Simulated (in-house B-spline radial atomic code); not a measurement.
The radon ion Rn²²⁺: [Kr] 4d10 (4f5/2)5 (4f7/2)8 5s2 5p3 (with a hole in an inner shell)

Method: Dirac-Hartree-Fock, average of the jj configuration, Fermi nucleus of rms radius 5.6915 fm. Calculated with a radial B-spline atomic code at the basis-set limit.

Z_r = [3n² - l(l+1)]/(2<r>); Z_e = n√(-2ε); the last column is Slater's effective charge. Values are occupation-weighted means over j. An effective charge above Z reflects the relativistic contraction of the inner shells.

```csv
shell,electrons,ε (eV),<r> (bohr),Z_r,Z_e,Slater
1s,2,-99646,0.01504,99.71,85.58,85.70
2s,2,-18761,0.06249,96.02,74.27,81.85
2p,6,-16205,0.05734,87.19,69.02,81.85
3s,2,-5091.3,0.1622,83.25,58.03,74.75
3p,6,-4345.9,0.1643,76.06,53.62,74.75
3d,10,-3537.1,0.1505,69.79,48.37,64.85
4s,2,-1656.4,0.3537,67.85,44.13,58.25
4p,6,-1402.3,0.3753,61.29,40.61,58.25
4d,10,-1094.8,0.3908,53.73,35.88,46.85
4f,13,-774.58,0.3889,46.29,30.18,35.80
5s,2,-695.59,0.7115,52.71,35.75,30.25
5p,3,-609.27,0.7675,47.55,33.46,30.25
```

The least bound orbital is 5p3/2 at -594.6 eV, and it is also the most diffuse (<r> = 0.7849 bohr). The part-filled 4f shell lies below the filled 5s shell in orbital energy.

For the 1s electron the small component carries 10.9 % of the norm, the zero-frequency Breit interaction raises the level by 404 eV, self-energy by 267.8 eV, and vacuum polarisation lowers it by 60.72 eV.

The calculation behind this took 0.83 s on one thread (processor not recorded).
